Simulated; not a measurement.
A nudged elastic band was laid between two geometries of CH3BClFO (8 atoms, charge 0, multiplicity 1).

All numbers below come from RKS PBE-D4/def2-SVP.

* movable images: 7
* climbing image: yes
* spring: 5.0 eV/Å²
* optimiser: quadratic models (default)
* start path: IDPP
* force threshold: 0.03 eV/Å
* iteration limit: 53
* end points: relaxed

Initial state:

```xyz
8
Properties=species:S:1:pos:R:3
B -0.341 1.342 0.170
O 0.534 0.320 0.396
C 0.260 -0.977 -0.019
F 0.556 -1.814 0.994
Cl 1.282 -1.375 -1.444
H -1.403 1.115 -0.385
H 0.007 2.436 0.556
H -0.802 -1.104 -0.324
```

Final state:

```xyz
8
Properties=species:S:1:pos:R:3
B -0.333 1.348 0.161
O 0.565 0.334 0.327
C 0.260 -0.975 -0.021
F 0.579 -1.772 1.018
Cl 1.229 -1.449 -1.459
H 0.044 2.451 0.491
H -1.440 1.107 -0.289
H -0.813 -1.101 -0.284
```

**Question.** What changes between the two ends?

**Answer.** No bond is made or broken. The dihedral H7–B1–O2–C3 goes from -179 to 1°.

**Question.** What energy profile does the band end with?

**Answer.** It converged. The highest image is number 4 of 0 to 8, 12.4 kcal/mol above the ends, which have the same energy within 2 meV. A vibrational analysis at the climbing image gives 2 clearly imaginary modes (308i, 81i cm⁻¹): a point of higher order, so a lower path passes nearby.

| image | path coordinate (Å) | energy (kcal/mol) | dihedral H7–B1–O2–C3 (°) |
| --- | --- | --- | --- |
| 0 | 0.00 | 0.0 | -179 |
| 1 | 0.82 | 0.4 | 180 |
| 2 | 1.64 | 0.8 | 177 |
| 3 | 2.46 | 4.3 | 164 |
| 4 | 3.29 | 12.4 | 78 |
| 5 | 3.89 | 7.3 | 23 |
| 6 | 4.49 | 1.7 | 3 |
| 7 | 5.09 | 0.3 | -1 |
| 8 | 5.70 | 0.0 | 1 |

**Question.** What is the geometry of the highest image?

**Answer.** 
```xyz
8
Properties=species:S:1:pos:R:3
B -0.355 1.483 -0.193
O 0.205 0.260 -0.012
C 0.261 -1.057 0.238
F 1.287 -1.318 1.081
Cl 0.536 -2.012 -1.298
H -0.458 1.907 -1.330
H -0.695 2.121 0.789
H -0.689 -1.440 0.668
```

The band took 14 iterations and about 7 core-minutes.

Time of the run: 6.7 min on 1 thread of Arm Neoverse N1, with other jobs on the host, peak memory 0.27 GiB.
